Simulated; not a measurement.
The radium ion Ra23+, configuration [Kr] 4d10 4f14 5s2 5p3 (the NIST ground configuration). All-electron calculation, Dirac Kohn-Sham, exchange-only PBE, spin-unpolarised, spherical densities, finite nucleus; open shells fill j = l - 1/2 first; Fermi nuclear charge, rms radius 5.7211 fm. Program: a radial shooting solver on a logarithmic mesh with Libxc functionals.

Radial electron density D(r) = 4 pi r^2 rho(r):

```
   r/bohr * D(r) (the largest magnitude, 168, reaches the edge; | marks zero)
 0.002442 |                 *
 0.003179 |                       *
  0.00414 |                             *
  0.00539 |                                    *
 0.007019 |                                        *
  0.00914 |                                           *
   0.0119 |                                          *
   0.0155 |                                       *
  0.02018 |                                     *
  0.02628 |                                         *
  0.03421 |                                                 *
  0.04455 |                                                      *
  0.05801 |                                                  *
  0.07554 |                                           *
  0.09836 |                                              *
   0.1281 |                                                    *
   0.1681 |                                         *
   0.2189 |                               *
    0.285 |                                  *
   0.3712 |                                *
   0.4833 |                  *
   0.6293 |        *
   0.8195 |  *
    1.067 |*
    1.389 *
    1.809 *
```

D(r) has 4 maxima, at r = 0.00959, 0.0449, 0.125, 0.314 bohr, and minima at 0.0192, 0.0799, 0.226 bohr, inside which lie 2.05, 10.99, 30.27 electrons.

Time and hardware: the run behind this took 0.12 s of wall time on one thread (processor not recorded).
